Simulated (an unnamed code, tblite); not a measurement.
Forces on cis-MnBr(CO)4(phosphinine) (C₉H₅BrMnO₄P) at its PBE-D4/def2-SVP geometry. Charge 0, multiplicity 1.

The xTB rows come from tblite. Single mean-field runs in def2-TZVP are fitted with def2-universal-jkfit. The restricted singlet is unstable towards broken spin symmetry in Hartree–Fock (as tested in another run); at PBE-D4/def2-TZVP this wasn't settled.

GFN1-xTB (tblite), largest force 2.88 eV/Å:

```xyz
21
positions Å, forces eV/Å
Br    0.886    2.924   -1.083   -0.082   -0.244    0.093
C     2.304   -1.129   -0.682    0.870   -2.730    0.313
C    -0.690   -1.551    0.755   -0.139    0.128    0.014
C    -1.945   -1.797    1.328   -0.101    0.087    0.015
C    -2.960   -0.830    1.434    0.285    0.085   -0.146
C    -2.814    0.490    0.971   -0.042   -0.063    0.037
C    -1.655    0.984    0.361    0.035   -0.228    0.062
C     3.280    1.112   -1.641    1.724    0.715   -0.897
C     2.335    1.116    0.798    0.535    0.601    1.503
C     0.950    0.306   -2.512   -0.736   -0.133   -1.524
Mn    1.739    0.553   -0.859    0.225    0.607   -0.246
O     2.661   -2.232   -0.558   -0.671    2.093   -0.238
O     4.262    1.467   -2.139   -1.723   -0.659    0.882
O     2.702    1.490    1.827   -0.672   -0.638   -1.811
O     0.453    0.176   -3.547    0.851    0.249    1.826
P    -0.254   -0.002    0.112   -0.617    0.005    0.252
H     0.056   -2.360    0.704   -0.465    0.328    0.090
H    -2.144   -2.809    1.719    0.075    0.506   -0.187
H    -3.914   -1.120    1.900    0.480    0.151   -0.233
H    -3.664    1.183    1.093    0.404   -0.366   -0.047
H    -1.587    2.029    0.017   -0.238   -0.494    0.242
```

GFN2-xTB (tblite), largest force 2.10 eV/Å:

```
Br 0.004 -0.140 0.033
C 0.783 -1.938 0.154
C -0.392 -0.131 0.197
C 0.050 0.226 -0.088
C 0.293 0.107 -0.156
C 0.133 -0.153 -0.003
C -0.296 -0.113 0.153
C 1.168 0.304 -0.563
C 0.596 0.311 1.108
C -0.376 -0.252 -1.210
Mn 0.124 0.449 -0.161
O -0.643 1.959 -0.217
O -1.485 -0.488 0.741
O -0.668 -0.553 -1.714
O 0.774 0.288 1.731
P -0.722 -0.153 0.332
H -0.427 0.415 0.049
H 0.117 0.627 -0.241
H 0.593 0.179 -0.286
H 0.536 -0.436 -0.077
H -0.163 -0.507 0.220
```

PBE-D4/def2-TZVP (unnamed code), largest force 0.63 eV/Å:

```
Br 0.028 0.005 -0.012
C 0.210 -0.549 0.049
C -0.006 -0.019 0.007
C -0.023 0.044 -0.002
C 0.062 0.010 -0.034
C 0.013 -0.038 0.007
C 0.011 0.021 -0.008
C 0.547 0.149 -0.265
C 0.257 0.137 0.558
C -0.216 -0.139 -0.570
Mn -0.263 0.206 0.060
O -0.147 0.486 -0.061
O -0.467 -0.168 0.236
O -0.198 -0.179 -0.517
O 0.238 0.074 0.524
P -0.336 -0.127 0.165
H -0.236 0.247 0.022
H 0.050 0.295 -0.113
H 0.275 0.083 -0.130
H 0.246 -0.209 -0.033
H -0.043 -0.329 0.118
```

Wall-clock times with 21 atoms in the input: PBE-D4/def2-TZVP single point in the unnamed code, 3.7 s on one NVIDIA H100 GPU, with 2 threads of AMD EPYC 7R13. The times give a sense of scale. The hosts and some GPUs were shared with other jobs. The unnamed code was a development build.
